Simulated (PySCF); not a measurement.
I2In (SMILES [I][In+][I]), charge +1, singlet, geometry from GFN2-xTB (such geometries of metal compounds can be far from the true shape) (core potentials on I, In).

PySCF was given this input:
```python
from pyscf import gto, scf, dft

mol = gto.Mole()
mol.atom = '''
    In    0.00000000    0.00000000    0.00000000
    I    -0.00000000   -0.00000000   -2.71854578
    I     0.00000000    0.00000000    2.71854578
'''
mol.basis = 'def2-svp'
mol.ecp = {'I': 'def2-svp', 'In': 'def2-svp'}
mol.charge = 1
mol.verbose = 3
mol.build()

mf = dft.UKS(mol)
mf.xc = 'r2scan'
mf.kernel()
```

Problem. Predict the nuclear repulsion energy from R2SCAN/def2-SVP (PySCF).

Solution. 265.2168 Eh

Problem. Give the Mulliken (on the basis functions themselves) charges in atom order at the level R2SCAN/def2-SVP.

Solution. In1 0.72, I2 0.14, I3 0.14

Problem. Estimate the HOMO energy that R2SCAN/def2-SVP returns for this input.

Solution. -11.98 eV

Problem. Give the HOMO-LUMO gap at the level R2SCAN/def2-SVP.

Solution. 1.98 eV

Problem. What is the computed number of basis functions (R2SCAN/def2-SVP)?

Solution. 78
